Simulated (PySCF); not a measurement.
## Unknown compound

An unknown has the formula C2H10N2OSi2. Its calculated NMR data are:

1H NMR (500 MHz, computed): δ 6.29 (m, 1H), 6.23 (m, 1H), 6.13 (m, 1H), 5.17 (s, 3H), 0.56 (br s, 4H).

13C{1H} NMR (computed): δ 144.2 (CH), 140.3 (CH2).

PySCF 2.14.0 with density-fitted response routines calculation with geometry: GFN2-xTB and PBE0/pcSseg-1 with gauge-including orbitals; one averaged value for each set of equivalent atoms, one computed conformer, no solvent, no relativistic terms.

Referencing at the same level of theory: 1H (σref 31.72), 13C (σref 186.93) against TMS.

Task: Which candidate is it?
A. C=C[Si](N)(N)O[SiH3]
B. C[SiH2]NC(=O)[SiH2]N
C. N[Si@@H]1COC[SiH2]N1

Result: A. 

1. Rings plus π bonds: 1 (no ring in the answer).
2. 2 carbon signals for 2 carbons: no two carbons are equivalent.
3. Carbon types of the structure: 1 × CH, 1 × CH2, leaving 7 H on heteroatoms.
4. δC 144.2: alkene CH; the olefinic region.
5. δC 140.3: terminal =CH2 carbon; as expected for a trigonal carbon in a double bond.
6. δH 6.29, 6.13: hydrogen on a terminal =CH2 carbon; attached to an sp2 carbon and in the plane of the double bond.
7. δH 6.23: hydrogen on an alkene CH; a vinylic proton, deshielded by the sp2 carbon and the C=C anisotropy.
8. δH 0.56: hydrogen on a nitrogen bonded to Si; exchangeable; this is the value without hydrogen bonding to other molecules.

The others: C[SiH2]NC(=O)[SiH2]N would give 3 signals for carbon-bound and other non-exchanging H, not 4; N[Si@@H]1COC[SiH2]N1 would give 7 signals for carbon-bound and other non-exchanging H, not 4.

OH/NH shifts are gas-phase values; hydrogen bonding in solution moves them, usually downfield. Shifts are as computed. Against solution values, carbons near 30 ppm lie about +3 ppm off and those near 130 ppm about +5 ppm. Of 1309 compounds with measured shifts, 239 miss one by over three times the rms of a fit or turn the order of signals round; such compounds aren't used in these exercises. No couplings were computed; multiplicities are counted from neighbouring protons, with m where these are inequivalent, close in shift, in a saturated or five-membered ring or joined by F or P, and br s for small geminal =CH2 splittings.

Run times: 3 timed runs behind this (PBE0/pcSseg-1 NMR shielding; inputs of 17 atoms) took 48 to 67 s of wall time each, on one thread of Arm Neoverse N1. The hosts were shared, so the times are rough.
